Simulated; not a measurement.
Np15+, configuration [Xe] 4f14 5d8 6s2 (not the ground configuration).

Method: Dirac Kohn-Sham, PBE, spin-unpolarised, spherical densities, finite nucleus; open shells are shared between the two j in proportion to 2j + 1; Fermi nuclear charge, rms radius 5.7436 fm; computed with a radial shooting solver on a logarithmic mesh with Libxc functionals.

Energy parts (eV):
part                       energy
total                  -783500.92
kinetic                 964133.38
electron-nucleus      -2004457.30
Hartree                 269816.47
exchange-correlation    -12993.48

Orbitals (lengths in bohr, moments of r in powers of bohr; <r^-3> diverges for s and p1/2):
orbital  occ.  eigenvalue (eV)  <r^-3>
1s1/2       2        -119014.9       -
2s1/2       2        -22548.35       -
2p1/2       2        -21784.46       -
2p3/2       4        -17745.74   36750
3s1/2       2        -5920.157       -
3p1/2       2        -5567.355       -
3p3/2       4        -4633.835    9163
3d3/2       4        -4068.557    1632
3d5/2       6        -3880.187    1248
4s1/2       2        -1721.493       -
4p1/2       2        -1560.897       -
4p3/2       4        -1315.430    2440
4d3/2       4        -1057.962   409.2
4d5/2       6        -1012.841   304.6
4f5/2       6        -674.5395   75.96
4f7/2       8        -662.6041   71.01
5s1/2       2        -587.3556       -
5p1/2       2        -523.1994       -
5p3/2       4        -460.9340   625.0
5d3/2     3.2        -363.9104   92.69
5d5/2     4.8        -353.7876   69.02
6s1/2       2        -271.1586       -

The highest occupied level is 6s1/2 at -271.16 eV. The electron density at the nucleus is 6.757e+06 e/bohr^3. The density falls to 0.001 e/bohr^3 at r = 2.26 bohr.

The calculation behind this took 0.16 s of wall time on one thread (processor not recorded).
